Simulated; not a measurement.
Reactions of CH7AlGeSi (`[GeH3][Al]1[CH2][SiH2]1`).

Gas-phase electronic energies from the program, PBE0-D4/def2-TZVP geometries. CCSD(T)/CBS is the MP2 limit (def2-TZVPP, def2-QZVPP) plus CCSD(T) − MP2 in def2-TZVPP, frozen cores. This one scheme is used for every species. For Ga, Ge outer-core shells are correlated without core-valence functions, which leaves a few kJ/mol of doubt a bond. Scalar relativity is left out up to krypton. One conformer a species, not always the lowest.

Question: Order these by ΔE at CCSD(T)/CBS, lowest first. (Estimate.)
A. `[GeH3][Al]1[CH2][SiH2]1` + `N[SiH2]S` → `N[SiH2][S][GeH3]` + `[CH2]1[AlH][SiH2]1`
B. `[GeH3][Al]1[CH2][SiH2]1` + `[OH][GaH2]` → `[OH][GaH][GeH3]` + `[CH2]1[AlH][SiH2]1`
C. `[GeH3][Al]1[CH2][SiH2]1` + `[SiH3]B(Cl)Cl` → `ClB(Cl)[SiH2][GeH3]` + `[CH2]1[AlH][SiH2]1`
D. `[GeH3][Al]1[CH2][SiH2]1` + CH₄ → `[CH3][Al]1[CH2][SiH2]1` + GeH₄
E. `[GeH3][Al]1[CH2][SiH2]1` + H–F → `[F][Al]1[CH2][SiH2]1` + GeH₄
F. `[GeH3][Al]1[CH2][SiH2]1` + `C=O` → `O=[CH][GeH3]` + `[CH2]1[AlH][SiH2]1`
G. `[GeH3][Al]1[CH2][SiH2]1` + `C[SiH3]` → `C[SiH2][Al]1[CH2][SiH2]1` + GeH₄
H. `[GeH3][Al]1[CH2][SiH2]1` → `[CH2]1[AlH][GeH2][SiH2]1`

Answer: E (-1.41 eV), H (-1.28 eV), A (-0.12 eV), B (0.00 eV), C (+0.16 eV), G (+0.29 eV), D (+0.44 eV), F (+0.69 eV).

Largest T1 diagnostic: 0.015, for `C=O`.

Wall times of runs on species here (2 to 14 atoms): PBE0-D4/def2-TZVPP single point (18 runs), 0.15 to 11 s each on 2 to 4 threads, plus one NVIDIA H100 GPU for one of the runs; PBE0-D4/def2-TZVP vibrational analysis (15 runs), 1.2 s to 6.4 min each on 2 to 4 threads. They ran on various AMD EPYC, Arm Neoverse and Intel Xeon processors (where recorded). Some hosts and some GPUs were shared with other jobs. The program was a development build.
